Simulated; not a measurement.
`CC[O][SnH2][CH3]` at its PBE0-D4/def2-TZVP geometry, where that method's forces vanish. Total charge 0; spin multiplicity 1. Sn: def2 effective core potential.

```json
{"atom": "C1", "x (Å)": "-0.601", "y (Å)": "-0.448", "z (Å)": "2.598"}
{"atom": "C2", "x (Å)": "-1.027", "y (Å)": "-0.049", "z (Å)": "1.204"}
{"atom": "O3", "x (Å)": "0.089", "y (Å)": "-0.094", "z (Å)": "0.349"}
{"atom": "Sn4", "x (Å)": "-0.120", "y (Å)": "0.371", "z (Å)": "-1.555"}
{"atom": "C5", "x (Å)": "1.842", "y (Å)": "0.124", "z (Å)": "-2.329"}
{"atom": "H6", "x (Å)": "-1.450", "y (Å)": "-0.421", "z (Å)": "3.286"}
{"atom": "H7", "x (Å)": "-0.188", "y (Å)": "-1.459", "z (Å)": "2.594"}
{"atom": "H8", "x (Å)": "0.169", "y (Å)": "0.233", "z (Å)": "2.969"}
{"atom": "H9", "x (Å)": "-1.821", "y (Å)": "-0.729", "z (Å)": "0.855"}
{"atom": "H10", "x (Å)": "-1.466", "y (Å)": "0.961", "z (Å)": "1.230"}
{"atom": "H11", "x (Å)": "-1.276", "y (Å)": "-0.712", "z (Å)": "-2.212"}
{"atom": "H12", "x (Å)": "-0.702", "y (Å)": "1.982", "z (Å)": "-1.616"}
{"atom": "H13", "x (Å)": "1.870", "y (Å)": "0.367", "z (Å)": "-3.392"}
{"atom": "H14", "x (Å)": "2.524", "y (Å)": "0.783", "z (Å)": "-1.792"}
{"atom": "H15", "x (Å)": "2.157", "y (Å)": "-0.909", "z (Å)": "-2.188"}
```

Q: For each bond, give half the difference of the two atoms' forces along it (eV/Å; positive pushes the atoms apart) under PBE-D4, r2SCAN-D4, B3LYP-D4, ωB97M-V in def2-TZVPP. (Estimate.)

A: The calculation gave: 
| bond | length (Å) | PBE-D4 | r2SCAN-D4 | B3LYP-D4 | ωB97M-V |
| --- | --- | --- | --- | --- | --- |
| C1–C2 | 1.511 | 0.00 | 0.08 | 0.12 | 0.14 |
| C1–H6 | 1.093 | 0.10 | -0.03 | -0.06 | -0.08 |
| C1–H7 | 1.092 | 0.10 | -0.04 | -0.06 | -0.07 |
| C1–H8 | 1.092 | 0.10 | -0.04 | -0.06 | -0.07 |
| C2–O3 | 1.406 | 0.30 | 0.29 | 0.24 | 0.25 |
| C2–H9 | 1.102 | 0.06 | -0.07 | -0.12 | -0.14 |
| C2–H10 | 1.102 | 0.06 | -0.07 | -0.12 | -0.13 |
| O3–Sn4 | 1.972 | 0.31 | 0.06 | 0.15 | -0.02 |
| Sn4–C5 | 2.124 | 0.04 | 0.06 | 0.19 | 0.00 |
| Sn4–H11 | 1.714 | 0.03 | -0.03 | -0.03 | -0.08 |
| Sn4–H12 | 1.714 | 0.03 | -0.03 | -0.03 | -0.08 |
| C5–H13 | 1.090 | 0.10 | -0.02 | -0.08 | -0.04 |
| C5–H14 | 1.090 | 0.09 | -0.03 | -0.08 | -0.04 |
| C5–H15 | 1.090 | 0.09 | -0.03 | -0.08 | -0.04 |

B3LYP here is the variant with VWN-RPA as its local correlation; programs differ in this.

Results of the Gaussian-basis code of the program.

Wall-clock times of runs on this molecule (15 atoms): PBE0-D4/def2-TZVPP single point, 16 s; PBE-D4/def2-TZVPP single point, 16 s; r2SCAN-D4/def2-TZVPP single point, 20 s; wB97M-V/def2-TZVPP single point, 21 s; B3LYP-D4/def2-TZVPP single point, 24 s; PBE0-D4/def2-TZVP relaxation, 60 s. They ran on one NVIDIA H100 GPU, with 2 threads of AMD EPYC 7R13. The hosts and some GPUs were shared with other jobs. The program was a development build.
